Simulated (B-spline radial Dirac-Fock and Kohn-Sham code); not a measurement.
**M3 emission of Pa⁵⁺**

System: the Pa⁵⁺ ion, [Xe] 4f14 5d10 6s2 6p6.

Input file task.json (cfg lists n, l and occupation; rrms is the nuclear radius in fm):

```json
{"items": [{
  "Z": 91,
  "q": 5,
  "cfg": [[1, 0, 2], [2, 0, 2], [2, 1, 6], [3, 0, 2], [3, 1, 6], [3, 2, 10], [4, 0, 2], [4, 1, 6], [4, 2, 10], [4, 3, 14], [5, 0, 2], [5, 1, 6], [5, 2, 10], [6, 0, 2], [6, 1, 6]],
  "A": 231,
  "rrms": 5.6995,
  "do": ["binding", "quiet", "decay"],
  "holes": ["K", "L1", "L2", "L3", "M1", "M2", "M3", "M4", "M5", "N1", "N2", "N3", "N4", "N5", "N6", "N7"]
}]}
```

Launch: `python xray_run.py task.json out`

Calculated with a radial finite-basis atomic code, using independent-particle rates on relativistic LDA orbitals of the hole state (multipoles up to L = 3, Coulomb Auger matrix elements, transition energies from Dirac-Fock).

| line | multipole | energy (eV) | width (meV) | share (%) |
| --- | --- | --- | --- | --- |
| M3-M4 | E1 | 570.4 | 0.158 | 0.120 |
| M3-M5 | E1 | 737.5 | 3.27 | 2.50 |
| M3-N1 | E1 | 2789.2 | 19.8 | 15.1 |
| M3-N2 | E2 | 2951.8 | 0.0663 | 0.0506 |
| M3-N3 | E2 | 3169.0 | 0.0558 | 0.0426 |
| M3-N4 | E1 | 3429.5 | 9.62 | 7.34 |
| Mγ (M3-N5) | E1 | 3469.5 | 72.5 | 55.3 |
| M3-N6 | E2 | 3813.7 | 0.170 | 0.130 |
| M3-N7 | E2 | 3823.6 | 1.01 | 0.770 |
| M3-O1 | E1 | 3869.4 | 5.02 | 3.83 |
| M3-O4 | E1 | 4083.7 | 2.09 | 1.59 |
| M3-O5 | E1 | 4091.3 | 16.1 | 12.3 |
| M3-P1 | E1 | 4140.9 | 1.16 | 0.882 |

The listed lines hold 100.0 % of the radiative rate. The radiative width is 0.131 eV in the length form and 0.130 eV in the velocity form; the two differ because the transition energies are not eigenvalue differences of the potential that gave the orbitals.
